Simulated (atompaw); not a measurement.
Pseudopotential generation for radium (Ra): PAW (atompaw), PBEsol, scalar-relativistic.

Ra (Z = 88), PAW, made with atompaw 4.2.0.5 (PBEsol, scalar-relativistic). Core [Rn], reference 6d0 7s2 7p0. Waves: 7s (bound): rc 3.00 bohr; 7s channel at 2.1 Ry: rc 3.00 bohr; 7p (bound, empty): rc 3.00 bohr; 7p channel at 2.2 Ry: rc 3.00 bohr; 6d (bound, empty): rc 3.00 bohr; 6d channel at 1.5 Ry: rc 3.00 bohr. Local part: bessel scheme, radius 2.10 bohr. Core correction: smooth core density matched at 2.55 bohr. Augmentation charge: besselshape compensation charge, radius 2.20 bohr; PAW radius 3.00 bohr; waves and projectors: custom rrkj gramschmidtortho.

All-electron outer shells of the reference configuration (PBEsol, scalar-relativistic, ld1.x):

```json
{"shell": "6s", "level (eV)": "-35.03", "outermost node (bohr)": "0.86", "outermost maximum (bohr)": "1.51"}
{"shell": "6p", "level (eV)": "-16.60", "outermost node (bohr)": "0.98", "outermost maximum (bohr)": "1.84"}
{"shell": "7s", "level (eV)": "-3.31", "outermost node (bohr)": "2.00", "outermost maximum (bohr)": "4.10"}
{"shell": "6d", "level (eV)": "-1.33", "outermost node (bohr)": "1.22", "outermost maximum (bohr)": "3.03"}
{"shell": "7p", "level (eV)": "-0.99", "outermost node (bohr)": "2.56", "outermost maximum (bohr)": "5.67"}
```

(1) Estimate the cutoffs (Ry, on a coarse ladder) from which the occupation-weighted sum of valence levels, in a spherical-Bessel basis at the reference potential, stays within 10 and 1 mRy of its value at 400 Ry.

(2) What does a ghost test show?

(3) Is the overlap operator S = 1 + Σ q|β⟩⟨β| positive definite (Bessel basis up to 400 Ry)?

Results:

(1) 10 Ry and 12 Ry.

(2) Ghost states, extra bound levels that the all-electron valence spectrum of the same l lacks: s at -49.8 eV, p at -17.1 eV. A true bound ghost makes a file unfit for plane-wave use.

(3) Yes: its lowest eigenvalue is 0.03 (s channel).

Cost: the atompaw run behind this took 14 s on one thread (processor not recorded).
